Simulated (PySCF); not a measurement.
C4H7NSi.
Bonds: C1–N2 (double), N2–Si3, Si3–C4, C4–C5 (triple), C5–C6. Hydrogens: H7, H8 on C1; H9, H10 on Si3; H11, H12, H13 on C6.

Computed geometry: GFN2-xTB, gas phase.

(1) List the bond lengths, angles and torsions at this level.

Answers

(1) 
| bond | length (bohr) |
| --- | --- |
| C1=N2 | 2.353 |
| N2–Si3 | 3.269 |
| Si3–C4 | 3.496 |
| C4≡C5 | 2.278 |
| C5–C6 | 2.734 |
| C1–H7 | 2.070 |
| C1–H8 | 2.057 |
| Si3–H9, Si3–H10 | 2.765 |
| C6–H11, C6–H12, C6–H13 | 2.060 |

Bonds in one row agree within 0.02 bohr and their mean is given. A selection of angles:
| angle | degrees |
| --- | --- |
| N2–C1–H7 | 124.8 |
| N2–C1–H8 | 119.5 |
| H7–C1–H8 | 115.7 |
| C1–N2–Si3 | 133.3 |
| N2–Si3–C4 | 115.7 |
| N2–Si3–H9 | 103.5 |
| C4–Si3–H9 | 109.7 |
| H9–Si3–H10 | 114.8 |
| Si3–C4–C5 | 177.0 |
| C4–C5–C6 | 179.0 |
| C5–C6–H11 | 109.9 |
| H11–C6–H12 | 109.0 |

Dihedral angles: C1–N2–Si3–C4 -1° (synperiplanar). The mirror-image conformer, all signs reversed, is as good.

Si3 (SiH2 silicon) is distorted tetrahedral (angles from 103.5° to 115.7°). The 6 heavy atoms lie in one plane (0.003 Å rms). The 2 C–C bonds span 1.206 Å (C4≡C5, drawn triple) to 1.447 Å (C5–C6, drawn single), a spread of 0.241 Å.

Point group: near Cs, missed by 0.28 Å at most; the miss may be what the optimiser left on a soft mode. Stationary, but not proved a minimum. The numbers are those of one conformer.

Time and hardware: the TDDFT wB97X-D/def2-SVPD run behind this (13 atoms in its input) needed 21 s on one thread (processor not recorded).
